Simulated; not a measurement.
Total energies of BeEt2(NCMe)2 (C₈H₁₆BeN₂) from the program at PBE0-D4/def2-TZVP, gas phase (1 Eh = 27.2114 eV = 2625.5 kJ/mol). The reference geometry is relaxed at PBE-D4/def2-SVP.

```xyz
27

Be    0.516   -0.385   -0.040
C     0.587   -1.585   -1.363
C    -0.591   -1.632   -2.340
H     0.727   -2.586   -0.890
H     1.535   -1.399   -1.922
H    -0.496   -2.399   -3.145
H    -1.552   -1.847   -1.820
H    -0.738   -0.657   -2.859
C     1.812   -0.206    1.178
C     1.623    0.860    2.261
H     2.760   -0.016    0.621
H     1.955   -1.206    1.652
H     2.462    0.930    2.994
H     1.508    1.878    1.825
H     0.702    0.681    2.862
N    -0.986   -0.657    0.831
C    -1.866   -1.071    1.479
C    -2.947   -1.605    2.287
H    -3.908   -1.551    1.737
H    -3.045   -1.036    3.234
H    -2.744   -2.667    2.534
N     0.270    1.191   -0.776
C     0.357    2.198   -1.363
C     0.485    3.443   -2.098
H     0.085    4.289   -1.503
H    -0.067    3.390   -3.058
H     1.553    3.644   -2.317
```

```json
{"state": "charge 0 singlet", "geometry": "reference", "energy (Eh)": "-438.34084"}
{"state": "charge 1 doublet", "geometry": "reference", "energy (Eh)": "-438.09954"}
{"state": "charge 1 doublet", "geometry": "relaxed at PBE-D4/def2-SVP", "energy (Eh)": "-438.12540"}
{"state": "free Be atom (singlet)", "geometry": "–", "energy (Eh)": "-14.63549"}
{"state": "free C atom (triplet)", "geometry": "–", "energy (Eh)": "-37.80537"}
{"state": "free H atom (doublet)", "geometry": "–", "energy (Eh)": "-0.50104"}
{"state": "free N atom (quartet)", "geometry": "–", "energy (Eh)": "-54.54382"}
```

Q: Work out the vertical ionisation energy to the doublet.

A: E(charge 1 doublet) − E(charge 0 singlet) = -438.09954 − (-438.34084) = 0.24130 Eh = 6.57 eV. For comparison, −ε of the highest occupied level is 4.98 eV at this level, 1.59 eV less.

Q: How much does the charge 1 doublet relax, and what is the adiabatic ionisation energy?

A: Relaxation: -438.09954 − (-438.12540) = 0.02586 Eh = 0.70 eV. Adiabatic ionisation energy: 0.21544 Eh = 5.86 eV, without zero-point energy. 

Q: What is the binding energy per atom against free atoms?

A: Atoms: 1 × (-14.63549) + 8 × (-37.80537) + 16 × (-0.50104) + 2 × (-54.54382) = -434.18273 Eh. Binding: -434.18273 − (-438.34084) = 4.15811 Eh = 113.15 eV, or 4.19 eV for each of 27 atoms (no zero-point energy, no counterpoise term).

Cost: 3 timed runs behind this (PBE0-D4/def2-TZVP single point; inputs of 27 atoms) took 18 to 28 s of wall time each, on 6 threads of Intel Xeon at 2.7 GHz. Launch command: `dft run in.yaml --threads 6 --pin off --events-out ev --progress --plain --max-ram 7833MiB`. The hosts were shared, and the program was a development build.
